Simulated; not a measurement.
Results at the PBE0-D4/def2-TZVP geometry: LUMO energy (PBE0/def2-TZVPP) -1.04 eV; size of the dipole moment (B3LYP/def2-TZVPP) 2.56 D; LUMO energy (PBE/def2-TZVPP) -1.78 eV.

(1) Which molecule gave them?
A. `F[CH]1[NH][AlH]1`
B. `N=[C](F)[AlH2]`
C. `N=[CH][AlH][F]`
D. `OC[SiH](F)S`

Results:

(1) A. The others give `OC[SiH](F)S`: 0.07, 1.49, -0.84; `N=[C](F)[AlH2]`: -2.42, 2.92, -3.21; `N=[CH][AlH][F]`: -2.07, 1.96, -2.97.

B3LYP here is the variant with VWN-RPA as its local correlation; programs differ in this.

Wall times of runs on species here: PBE0-D4/def2-TZVP vibrational analysis (3 runs), 73 s to 2.8 min each. They ran on 2 threads of Intel Xeon Platinum 8259CL or Intel Xeon at 2.5 GHz (where recorded). Some shared hosts; development build.
